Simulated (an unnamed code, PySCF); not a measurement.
Pulling on the Al1–H2 bond in AlF2H (SMILES [F][AlH][F]) (multiplicity 1 held, fragments rigid). Energies count from the point at 1.553 Å.
Geometry at that point (charge 0, multiplicity 1):
| atom | x (Å) | y (Å) | z (Å) |
|---|---|---|---|
| Al | -0.2974 | -0.2000 | -0.2345 |
| H | -1.3759 | -0.9255 | -1.0852 |
| F | -0.2200 | 1.4416 | -0.1846 |
| F | 0.8024 | -1.0499 | 0.6440 |

R- and RO- levels are restricted; in cc, def2 and unpolarised 6-31G sets they are followed outwards from rest. Unrestricted levels (U-) break spin symmetry where that is lower. Active spaces are followed from a long bond inwards. Levels need not reach the same state.

Frozen-core correlation. Rows in 6-31G* carry no dispersion term and start afresh at each structure (6-31G* with six Cartesian d functions).

Programs: unnamed code (Gaussian basis) for Hartree–Fock, density functionals and correlated methods; PySCF for 6-31G* rows. Values without a source in brackets are computed.

| level | energy at R = 4.971 Å (kcal/mol) |
|---|---|
| R-HF/6-31G* | 173.85 |
| U-HF/cc-pV(T+d)Z | 68.73 |
| U-PBE/cc-pV(T+d)Z | 82.97 |
| R-r2SCAN/cc-pV(T+d)Z | 123.39 |
| U-B3LYP/cc-pV(T+d)Z | 87.72 |
| U-wB97X-V/cc-pV(T+d)Z | 89.90 |
| R-SCS-MP2/cc-pV(T+d)Z | ? |
| R-CCSD(T)/cc-pV(T+d)Z | 83.30 |
| CASSCF(2,2)/cc-pV(T+d)Z | ? |

On a bond stretched this far, restricted coupled cluster ends too high or turns over, which is a failure of the method: the R-CCSD(T) value of 83.30 kcal/mol is not the bond's true energy.

Problem. Fill in the missing entries.

Solution. 
- R-SCS-MP2/cc-pV(T+d)Z, energy at R = 4.971 Å (kcal/mol): 109.53
- CASSCF(2,2)/cc-pV(T+d)Z, energy at R = 4.971 Å (kcal/mol): 77.72

Doubts at one or more of the structures used: a restricted determinant that unrestricted orbitals would lower (R-HF/6-31G*, R-r2SCAN/cc-pV(T+d)Z, R-SCS-MP2/cc-pV(T+d)Z, R-CCSD(T)/cc-pV(T+d)Z); a spin-contaminated determinant (U-HF/cc-pV(T+d)Z, U-PBE/cc-pV(T+d)Z, U-B3LYP/cc-pV(T+d)Z, U-wB97X-V/cc-pV(T+d)Z); other coupled-cluster roots lie near (R-CCSD(T)/cc-pV(T+d)Z); T1 above 0.05 (R-CCSD(T)/cc-pV(T+d)Z).

The unnamed code is a program for electronic structure.
